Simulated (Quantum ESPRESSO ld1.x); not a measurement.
Coherent X-ray form factor from a spherical all-electron density. All-electron calculation, scalar-relativistic Kohn-Sham, revPBE, spin-unpolarised, spherical densities, point nucleus. Program: ld1.x of Quantum ESPRESSO 7.5.

sin(theta)/lambda (1/angstrom)  f0 (electrons)
0.05                                    57.935
0.1                                     57.741
0.15                                    57.420
0.2                                     56.974
0.25                                    56.408
0.3                                     55.728
0.4                                     54.049
0.5                                     51.998
0.6                                     49.646
0.8                                     44.347
1                                       38.761
1.25                                    32.156
1.5                                     26.571
2                                       19.108

The species is in the configuration that NIST lists as its ground one. Which atom or ion scatters so?

Answer. The californium ion Cf40+, [Kr] 4d10 4f12. Extrapolating in s^2 from the first two rows gives f0(0) = 58.0, near the electron count 58; among species with that count, the fall with angle is slower the higher Z, and the table is that of Z = 98; from so few rows the species is fixed only to a neighbour or two.

The run behind this took 0.7 s of wall time on one thread of Intel Xeon at 2.6 GHz. The host was shared with other jobs, which can slow a run.
